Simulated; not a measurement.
Abridged output of a molecular run:

```
Functional definition: HF
1485 factors; integrals over basis functions are off by at most 7.5e-4 eV
mean field evaluation 1: about -62127.9208 eV, gradient 4.5e1 eV
mean field evaluation 2: about -62128.2136 eV, gradient 4.5e1 eV
mean field evaluation 4: about -62132.6866 eV, gradient 5.0e0 eV
mean field evaluation 8: about -62132.7689 eV, gradient 4.9e-1 eV
mean field evaluation 16: about -62132.7704 eV, gradient 2.6e-6 eV
mean field -62132.77044678 eV, -2283.3371988148 hartree, gradient 2.6e-6 eV, S^2 0.000000; 0 other end points of the search recorded, 0 dependent functions left out
13 core orbitals not correlated: weight in the atoms' cores, before any rotation towards them, 1.000 or more for the frozen orbitals, at most 0.000 for the correlated occupied ones
reference -62132.77044678 eV, -2283.3371988148 hartree; 19, 19 occupied and 210, 210 virtual orbitals, 1485 factors
second order -27.68567790 eV of doubles, -0.00000000 eV of singles
cycle   1  -27.17104891 eV  change    5.1e-1 eV  update   1.4e-1
cycle   2  -27.99672197 eV  change   -8.3e-1 eV  update   4.4e-2
cycle   3  -28.19167817 eV  change   -1.9e-1 eV  update   2.4e-2
cycle   4  -28.17654188 eV  change    1.5e-2 eV  update   7.3e-3
cycle   5  -28.17290104 eV  change    3.6e-3 eV  update   4.1e-3
cycle   6  -28.17603434 eV  change   -3.1e-3 eV  update   1.4e-3
cycle   7  -28.17574053 eV  change    2.9e-4 eV  update   6.8e-4
cycle   8  -28.17533017 eV  change    4.1e-4 eV  update   2.3e-4
cycle   9  -28.17537944 eV  change   -4.9e-5 eV  update   1.1e-4
cycle  10  -28.17540489 eV  change   -2.5e-5 eV  update   3.9e-5
perturbative correction -1.27992503 eV, -0.0470363775 hartree
Total energy: -62162.22577671 eV, -2284.4196622240 hartree
```

Its atoms:

Z-matrix (Å, degrees):
```
Ge
N 1 1.844
O 1 1.832 2 113.6
C 1 1.896 2 121.7 3 50.6
H 1 1.522 2 112.6 3 -132.5
C 2 1.262 1 118.4 3 -2.2
H 4 1.090 1 120.8 2 161.8
H 4 1.091 1 118.5 2 13.3
H 6 1.096 2 118.9 1 -179.0
H 6 1.098 2 124.8 1 1.3
```

(1) Which basis set was used?
A. def2-TZVPP
B. cc-pV(Q+d)Z
C. def2-QZVPP
D. def2-SVP

(2) Write the keys of the input that set method, charge and spin (a neutral closed shell needs none for the last two).

Answers

(1) A. It gives 242 functions.

(2) 
```yaml
correlation: {method: ccsd_t}
```

Wall-clock time of a run on this molecule (10 atoms): CCSD(T)/def2-TZVPP single point, 1.8 min. It ran on 4 threads of Intel Xeon Platinum 8488C. The host was shared, so the time is rough. The program was a development build.
